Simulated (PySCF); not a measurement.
# Finite-field polarisability of Ag⁺ (silver, charge +1)

[Kr] 4d10, closed-shell 1S. Calculation: PySCF 2.14, in aug-cc-pVDZ-PP with ECP28MDF (5s5p4d2f, 54 functions); a scalar-relativistic core potential. Frozen: 4s2 4p6. Energy changes in a uniform field (μhartree):

```tsv
axis	F (au)	HF	MP2	CCSD	CCSD(T)
x	0.0051	-100.379	-109.008	-106.423	-108.192
x	0.0102	-401.662	-436.241	-425.881	-432.978
```

(1) Derive α along x at CCSD(T) from the two fields.

(2) And the mean polarisability at each level?

A double-zeta set is small for polarisabilities.

## Answers

(1) With ΔE = −αF²/2 − γF⁴/24, α = −(16 ΔE(F) − ΔE(2F))/(6F²) = 8.318 bohr³.

(2) HF 7.718, MP2 8.381, CCSD 8.182, CCSD(T) 8.318 bohr³.
